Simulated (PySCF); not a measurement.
Isomers of C3H9BO. Method: PBE0-D3(BJ)/def2-SVP geometry optimisation, gas phase in PySCF. Energies are electronic, without zero-point or thermal terms, for one conformer each. No frequencies were run at this level. Point groups hold within 0.08 Å.

Problem. Order them by energy at this level, lowest first, and give relative energies in kJ/mol.
A. `[BH2:1][O:2][CH:3]([CH3:4])[CH3:5]` with H–B1–O2–C3 0° and 180°, B1–O2–C3–C4 -119°
B. `[CH3:1][BH:2][O:3][CH2:4][CH3:5]` with C1–B2–O3–C4 178°, B2–O3–C4–C5 -112°
C. `[H]B([H])([H])<-O=C(C)C` (B(OCMe2)H3)

Solution. B (0.0), A (39.1), C (172.4).

```tsv
SMILES	E (Eh)	E rel (kJ/mol)	dipole (D)	point group	A, B, C (MHz)
CBOCC	-219.43621	0.0	1.16	C1	16501, 2242, 2172
BOC(C)C	-219.42132	39.1	1.94	Cs	7641, 3915, 2938
[H]B([H])([H])<-O=C(C)C	-219.37055	172.4	6.42	Cs	8336, 3853, 2785
```

Run times: 3 timed runs behind this (PBE0-D3(BJ)/def2-SVP geometry optimisation; inputs of 14 atoms) needed 33 to 86 s of wall time each, on one thread of AMD EPYC or Arm Neoverse V2 (where recorded). Some hosts were shared, so the times are rough.
